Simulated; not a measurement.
`F[SiH2]N[SiH3]`. Total charge 0; spin multiplicity 1.

```xyz
10

F     2.2033   -1.0802    0.7184
Si    0.8904   -1.2425   -0.1842
N     0.1670    0.2549   -0.5649
Si   -1.0086    1.1389    0.3520
H     1.3331   -1.9034   -1.4327
H    -0.0652   -2.0464    0.6068
H     0.5445    0.7290   -1.3743
H    -0.4542    2.4095    0.8904
H    -1.4214    0.2615    1.4746
H    -2.1888    1.4788   -0.4862
```

What are the harmonic wavenumbers in cm⁻¹ at PBE0-D4/def2-TZVP (finite differences of forces, unscaled)? (Best estimate.)

The calculation gave: 63, 80, 198, 298, 402, 601, 625, 713, 776, 833, 867, 925, 934, 947, 962, 965, 1006, 1213, 2216, 2222, 2245, 2252, 2267, 3600.

Is this a minimum?

Yes, all 24 modes are real.

Give the ideal-gas thermochemistry at 298.15 K and 1 bar (rigid rotor, harmonic oscillator; point group C1, symmetry number 1).

Zero-point energy 162.7 kJ/mol; H(298) − E = 182.6 kJ/mol; entropy 339.7 J/(mol·K), of which translation 165.7, rotation 110.3, vibration 63.7; G(298) − E = 81.3 kJ/mol. Modes under 100 cm⁻¹ are hindered rotations or soft bends, so the harmonic entropy is rough.

Wall times of runs on this molecule (10 atoms): PBE0-D4/def2-TZVP relaxation, 10 s; PBE0-D4/def2-TZVP vibrational analysis, 46 s. They ran on one NVIDIA H100 GPU, with 2 threads of AMD EPYC 7R13. The hosts and some GPUs were shared, and the program was a development build.
